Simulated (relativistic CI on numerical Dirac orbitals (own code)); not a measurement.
# Slater and spin-orbit integrals, Mc²³⁺

Computed by Dirac-Coulomb-Breit CI, KLI orbitals optimised for each configuration, QED by a radiative potential, unscaled Slater integrals (own radial code, finite nucleus).

Slater integrals F^k, G^k are unscaled and averaged over j, outside the closed core [Xe] 4f14 5d10 6p6; ζ comes from projecting the Hamiltonian with its Breit term on Σ l·s of the shell.

- 5f⁶6s²: F^2(5f,5f) = 172400, F^4(5f,5f) = 117080, F^6(5f,5f) = 88048, ζ(5f) = 21775 cm⁻¹; <r>(5f) = 0.5921, <r^2>(5f) = 0.3994 (bohr units).
- 5f⁸: F^2(5f,5f) = 171190, F^4(5f,5f) = 116200, F^6(5f,5f) = 87355, ζ(5f) = 21334 cm⁻¹; <r>(5f) = 0.5965, <r^2>(5f) = 0.4054 (bohr units).
- 5f⁷6s: F^2(5f,5f) = 171790, F^4(5f,5f) = 116640, F^6(5f,5f) = 87702, ζ(5f) = 21554, G^3(5f,6s) = 65214 cm⁻¹; <r>(5f) = 0.5943, <r^2>(5f) = 0.4024, <r>(6s) = 0.7848, <r^2>(6s) = 0.6832 (bohr units).

Averages of the first 6 configurations, taken without configuration mixing, which lowers the lowest level and can move excited configurations by several eV; other configurations of the list can lie among them:

```json
{"Configuration": "5f⁶6s²", "Parity": "even", "States": "3003", "Average energy above the lowest level (eV)": "39.4"}
{"Configuration": "5f⁸", "Parity": "even", "States": "3003", "Average energy above the lowest level (eV)": "109.9"}
{"Configuration": "5f⁷6s", "Parity": "odd", "States": "6864", "Average energy above the lowest level (eV)": "73.3"}
{"Configuration": "5f⁷7s", "Parity": "odd", "States": "6864", "Average energy above the lowest level (eV)": "363.0"}
{"Configuration": "5f⁴6s²7s²", "Parity": "even", "States": "1001", "Average energy above the lowest level (eV)": "569.1"}
{"Configuration": "5f⁶7s²", "Parity": "even", "States": "3003", "Average energy above the lowest level (eV)": "626.4"}
```

The calculation behind this took 1 s of wall time on one thread (processor not recorded).
